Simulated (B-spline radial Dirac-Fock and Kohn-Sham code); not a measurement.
## Binding energies of Np⁷¹⁺

System: neptunium as Np⁷¹⁺, configuration [Ar] 3d4; nuclear rms radius 5.7436 fm (A = 237).

The computed values come from a radial finite-basis atomic code: relaxed Dirac-Fock hole states (ΔSCF) with Breit and QED corrections and a finite nucleus. The model has no electron correlation. Energies are counted from the vacuum level.

All terms are in eV, carry their sign (relaxation lowers the binding energy) and add up to the binding energy; ⟨r⟩ is the mean radius of the orbital in the initial state.

```tsv
subshell	−ε (Koopmans)	relaxation	Gaunt	retardation	QED	binding energy	⟨r⟩ (bohr)
1s	125160.6	-48.29	-551.83	53.20	-266.61	124347.0	0.013
2s	28063.0	-13.72	-68.13	5.18	-45.14	27941.2	0.055
2p1/2	27279.5	-17.82	-111.37	9.50	-4.07	27155.7	0.045
2p3/2	23187.4	-13.55	-69.37	16.15	-6.25	23114.4	0.055
3s	10697.7	-1.94	-16.48	1.58	-11.72	10669.1	0.139
3p1/2	10367.8	-2.49	-26.50	2.35	-1.58	10339.6	0.130
3p3/2	9315.6	-1.79	-16.80	4.35	-2.04	9299.4	0.146
3d	8771.1	-2.47	-9.75	1.72	0.20	8760.8	0.129
```

For the deepest level, K (1s), the Breit terms make up -0.401 % of the binding energy, QED -0.214 % and orbital relaxation -0.039 %.

Spin-orbit splittings: 2p 4041.3 eV, 3p 1040.2 eV.

Going to the tabulated ground configuration of the next ion removes an electron from M4,5 (3d), computed at 8760.8 eV. NIST lists 8890 ± 60 eV as the ionisation energy of this species (theoretical), +129.23 eV from the computed value. Where a p, d or f shell is open in either ion the computed value averages over both j values and all terms, while the table refers to the lowest levels; that difference holds spin-orbit splitting (largest in heavy or highly charged ions), term energies where several electrons share open shells, and correlation, and it can reach 10 % or more.
